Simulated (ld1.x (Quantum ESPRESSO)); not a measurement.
## strontium (Sr) TM: all-electron and pseudo phase curves

| Item | Value |
| --- | --- |
| Element | Sr (Z = 38) |
| Generator | ld1.x (Quantum ESPRESSO) 7.5 |
| Type | norm-conserving Troullier–Martins (Kleinman–Bylander form) |
| Functional | PBE |
| Relativity | fully relativistic |
| Frozen core | [Ar] 3d10 |
| Valence charge | 10 |
| Reference configuration | 4s2 4p6 4d1 5s1 5p0 |
| Partial waves | 4s (bound): rc 2.25 bohr; 4p (bound): rc 2.65 bohr; 4d (bound): rc 3.15 bohr |
| Local potential | all-electron potential smoothed inside 3.05 bohr (lloc = -2) |
| Core correction | none |

Open shells are filled in proportion to 2j + 1 (rel_dist='average').

Occupied shells without a wave of their own: 5s. They enter only through the test configuration that unscreens the potential.

The phase is arctan(r·u′/u) with u = r·R(r), unwrapped; energies in Ry, scanned from -5 to 5 Ry. A pole is an energy at which the radial function vanishes at the test radius. The pseudo phase is shifted by a multiple of π to meet the all-electron one at the reference energy, and phase errors are pseudo minus all-electron; the curves can meet again beyond the range given. Levels narrower than the energy grid can be missing from the lists of poles.

```tsv
channel	radius (bohr)	reference energy (Ry)	poles, all-electron	poles, pseudo	unbroken range about the reference energy with phases within 0.05 rad	phase error 1 Ry above the reference energy (rad)
s	3.38	-2.93	-2.92, 1.46	-2.92, 1.62	below -0.6	+0.002
p1/2	3.38	-1.67	-1.61, 2.25	-1.61, 2.63	below -0.1	+0.010
p3/2	3.38	-1.58	-1.52, 2.34	-1.52, 2.69	below 0.0	+0.010
d3/2	3.38	-0.07	0.42, 3.95	0.43, 4.66	below 1.2	+0.022
d5/2	3.38	-0.07	0.43, 3.97	0.45, 4.67	below 1.2	+0.021
```

Phases in the d5/2 channel:

```json
{"E (Ry)": "-5.00", "all-electron": "1.438", "pseudo": "1.438"}
{"E (Ry)": "-4.74", "all-electron": "1.434", "pseudo": "1.434"}
{"E (Ry)": "-4.48", "all-electron": "1.430", "pseudo": "1.431"}
{"E (Ry)": "-4.22", "all-electron": "1.426", "pseudo": "1.426"}
{"E (Ry)": "-3.96", "all-electron": "1.421", "pseudo": "1.421"}
{"E (Ry)": "-3.70", "all-electron": "1.416", "pseudo": "1.416"}
{"E (Ry)": "-3.44", "all-electron": "1.410", "pseudo": "1.410"}
{"E (Ry)": "-3.18", "all-electron": "1.403", "pseudo": "1.404"}
{"E (Ry)": "-2.92", "all-electron": "1.396", "pseudo": "1.396"}
{"E (Ry)": "-2.66", "all-electron": "1.387", "pseudo": "1.387"}
{"E (Ry)": "-2.40", "all-electron": "1.377", "pseudo": "1.377"}
{"E (Ry)": "-2.14", "all-electron": "1.365", "pseudo": "1.365"}
{"E (Ry)": "-1.88", "all-electron": "1.350", "pseudo": "1.351"}
{"E (Ry)": "-1.62", "all-electron": "1.331", "pseudo": "1.332"}
{"E (Ry)": "-1.36", "all-electron": "1.307", "pseudo": "1.308"}
{"E (Ry)": "-1.10", "all-electron": "1.272", "pseudo": "1.273"}
{"E (Ry)": "-0.84", "all-electron": "1.218", "pseudo": "1.219"}
{"E (Ry)": "-0.58", "all-electron": "1.116", "pseudo": "1.118"}
{"E (Ry)": "-0.32", "all-electron": "0.842", "pseudo": "0.845"}
{"E (Ry)": "-0.06", "all-electron": "-0.416", "pseudo": "-0.416"}
{"E (Ry)": "0.20", "all-electron": "-1.361", "pseudo": "-1.357"}
{"E (Ry)": "0.46", "all-electron": "-1.586", "pseudo": "-1.579"}
{"E (Ry)": "0.72", "all-electron": "-1.700", "pseudo": "-1.687"}
{"E (Ry)": "0.98", "all-electron": "-1.796", "pseudo": "-1.772"}
{"E (Ry)": "1.24", "all-electron": "-1.914", "pseudo": "-1.866"}
{"E (Ry)": "1.50", "all-electron": "-2.119", "pseudo": "-2.002"}
{"E (Ry)": "1.76", "all-electron": "-2.613", "pseudo": "-2.261"}
{"E (Ry)": "2.02", "all-electron": "-3.611", "pseudo": "-2.870"}
{"E (Ry)": "2.28", "all-electron": "-4.190", "pseudo": "-3.751"}
{"E (Ry)": "2.54", "all-electron": "-4.412", "pseudo": "-4.201"}
{"E (Ry)": "2.80", "all-electron": "-4.522", "pseudo": "-4.395"}
{"E (Ry)": "3.06", "all-electron": "-4.589", "pseudo": "-4.498"}
{"E (Ry)": "3.32", "all-electron": "-4.635", "pseudo": "-4.562"}
{"E (Ry)": "3.58", "all-electron": "-4.670", "pseudo": "-4.606"}
{"E (Ry)": "3.84", "all-electron": "-4.699", "pseudo": "-4.640"}
{"E (Ry)": "4.10", "all-electron": "-4.725", "pseudo": "-4.666"}
{"E (Ry)": "4.36", "all-electron": "-4.749", "pseudo": "-4.689"}
{"E (Ry)": "4.62", "all-electron": "-4.773", "pseudo": "-4.708"}
{"E (Ry)": "4.88", "all-electron": "-4.800", "pseudo": "-4.726"}
```

Cost: the calculation behind this took 2.9 s on one thread (processor not recorded).
